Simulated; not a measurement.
Results of a calculation; reference values are marked as such.
Problem. The nobelium ion No10+ is in [Hg] 5f(5/2: 6, 7/2: 3) 6p(1/2: 2, 3/2: 1). Level of theory: Dirac Kohn-Sham, relativistic LDA (MacDonald-Vosko exchange, VWN5 correlation), spin-unpolarised, spherical densities, finite nucleus; Fermi nuclear charge, rms radius of each element as measured or else 0.836 A^(1/3) + 0.57 fm (a radial shooting solver on a logarithmic mesh with Libxc functionals). Sub-shells are occupied by j as written (lower j first in brackets). One electron is removed from 5f5/2, 5f7/2, 6p1/2, 6p3/2 in turn, with full relaxation. Which removal costs least, and what does each cost?

Solution. 6p3/2 170.39 eV; 5f7/2 176.54 eV; 5f5/2 179.80 eV; 6p1/2 196.55 eV. The 6p3/2 electron leaves first.

Time and hardware: 5 timed runs behind this took 0.13 to 0.14 s of wall time each (median 0.14 s), on one thread (processor not recorded).
